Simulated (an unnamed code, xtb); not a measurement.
System: MnF2 (charge 0, sextet). The spin state was set by rule; other spins were not relaxed. SMILES: [F][Mn][F]

Atoms: Mn1, F2, F3. Bonds: Mn1-F2, Mn1-F3.

Optimised bond lengths (Å) and angles (degrees) at several levels: GFN-FF with xtb; GFN1-xTB with xtb; r2SCAN/def2-TZVP with the unnamed code; B3LYP-D3(BJ)/def2-TZVP with the unnamed code; PBE0/def2-TZVP with the unnamed code; wB97X-V/def2-TZVP with the unnamed code; MP2/def2-TZVP with the unnamed code.

```tsv
coordinate	GFN-FF	GFN1-xTB	r2SCAN/def2-TZVP	B3LYP-D3(BJ)/def2-TZVP	PBE0/def2-TZVP	wB97X-V/def2-TZVP	MP2/def2-TZVP
Mn1-F2	1.676	1.713	1.785	1.798	1.792	1.799	1.824
F2-Mn1-F3	180.0	180.0	180.0	180.0	180.0	180.0	180.0
```
